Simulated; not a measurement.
Starting geometry of a relaxation: H8O3Si3 (intended: SMILES O[SiH2][Si](O)(O)[SiH3]), bond O5-H11 stretched by 0.5 A.

```xyz
14

O      1.1014    -1.8499    -1.5809
Si     1.6246    -0.4684    -0.7075
Si    -0.1507     0.7286    -0.0739
O     -1.0083     1.2527    -1.4650
O      0.3660     2.0930     0.8309
Si    -1.4783    -0.5522     1.1849
H      0.6472    -1.4830    -2.3807
H      2.4934     0.3564    -1.5603
H      2.3684    -0.8971     0.4860
H     -1.7561     1.7957    -1.1092
H      1.0901     1.5202     2.0007
H     -0.7363    -0.9981     2.3732
H     -1.9052    -1.7221     0.4033
H     -2.6563     0.2243     1.5986
```
Charge 0, spin multiplicity 1.

Describe the outcome of relaxing it with PBE/def2-TZVP, restricted.

After 46 energy evaluations the energy has fallen by 2.87 eV and the intended bonds are there. Against the start: Newly counted as bonds: O5–H11 (1.49 → 0.97 Å). The end point (C1): minimum.

Final geometry:
```xyz
14

O      1.3204    -1.2366    -2.3181
Si     1.8120    -0.6502    -0.8307
Si    -0.0100     0.5644     0.0582
O     -0.8293     0.9027    -1.3732
O      0.5953     1.9292     0.8119
Si    -1.4870    -0.5396     1.5444
H      0.6080    -0.7078    -2.7155
H      3.0185     0.2346    -0.9475
H      2.1851    -1.8266     0.0143
H     -1.7307     1.2564    -1.3120
H      0.0074     2.3948     1.4273
H     -0.8016    -0.9010     2.8257
H     -2.0485    -1.7848     0.9318
H     -2.6397     0.3647     1.8836
```

Bonds are judged by distance (1.2 times the sum of covalent radii, 1.32 for bridging hydrogen, 1.5 where pieces are held stiffly; atoms across a flat four-ring of two O, N, S or halogen bridges, and doubly bridged s-block atoms, are not joined).
